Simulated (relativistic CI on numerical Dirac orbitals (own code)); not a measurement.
**What each ingredient does to the levels of Pa XLVII**

Base calculation: Dirac-Coulomb-Breit CI, separate exchange-only KLI orbitals for each configuration, QED by a radiative potential, unscaled Slater integrals.

Configuration list (outside the closed core [Ar] 3d10): 4s2.4p6.4d9, 4s2.4p6.4d8.4f, 4s2.4p5.4d10, 4s2.4p5.4d9.4f, 4s.4p6.4d10, 4s.4p6.4d9.4f, 4s2.4p6.4d8.5s, 4s2.4p6.4d7.4f.5s, 4s2.4p6.4d8.5p, 4s2.4p5.4d9.5s, 4s2.4p6.4d8.5f, 4s2.4p6.4d7.5s.5p, 4p6.4d10.4f, 4s2.4p5.4d9.5d, 4s.4p6.4d9.5s, 4s2.4p6.4d8.6p, 4p6.4d10.5p, 4p6.4d9.4f2, 4p6.4d8.4f3, 4p5.4d10.4f2, 4p5.4d9.4f3, 4p6.4d8.4f2.5s, 4p6.4d10.5s, 4p5.4d10.4f.5s, 4p6.4d9.5s2, 4p6.4d8.4f.5s2, 4p5.4d10.5s2, 4p5.4d9.4f.5s2. Double excitations out of closed p, d and f shells are left out; levels of such configurations are missing from the list, as are those of other unlisted configurations, and high levels can miss mixing partners. These lack a partner that the ground configuration has and come out too high: 4s2.4p6.4d8.5p, 4s2.4p5.4d9.5s, 4s2.4p6.4d8.5f, 4s2.4p5.4d9.5d, 4s2.4p6.4d8.6p.

Variants: (1) P86 correlation estimate; (2) Breit term removed; (3) QED terms removed. Shifts of the energy above 4s2.4p6.4d9 2D_5/2, in cm⁻¹, for the lowest level and the first level of each name with at least 55 % of one term (blank where a level changes its place among those of its configuration and J or its character, or is not in the variant):

```tsv
Level	Base	Δ(1)	Δ(2)	Δ(3)
4s2.4p6.4d9 2D_5/2	0	0	0	0
4s2.4p6.4d9 2D_3/2	417365	-2	+7139	-948
4s2.4p6.4d8.4f 4I°_15/2	2348472	+1341	+13909	+333
4s2.4p6.4d8.4f 4H°_13/2	2372282	+1341	+12955	+330
4s2.4p6.4d8.4f 4F°_3/2	2602953	+1342	+12269	-185
4s2.4p6.4d8.4f 4I°_11/2	2657543	+1341	+15674	-190
4s2.4p6.4d8.4f 2K°_13/2	2682859	+1341	+17416	-195
4s2.4p6.4d8.4f 4I°_13/2	2767429	+1341	+20239	-591
4s2.4p6.4d8.4f 2I°_11/2	2773260	+1341	+16247	-283
4s2.4p6.4d8.4f 2K°_15/2	2796140	+1341	+22219	-594
```

At this charge energies of transitions that change n are usually good to better than 1 %, and those within a shell (Δn = 0) to a few per cent.

Ionisation energy from the two ground configurations alone: base 2549.66 eV; P86 correlation estimate 2551.95 eV; Breit term removed 2551.27 eV. The NIST ASD value (theoretical) is 2550 eV.

LS names give the leading component of a level, which can be under half, so a name can repeat, a term be missing and a line seem to break the LS rules.

Cost: 4 timed runs behind this took 9.6 to 11 s of wall time each, on one thread of Intel Xeon Platinum 8259CL (Skylake/Cascade Lake). The hosts were shared with other jobs, which can slow a run.
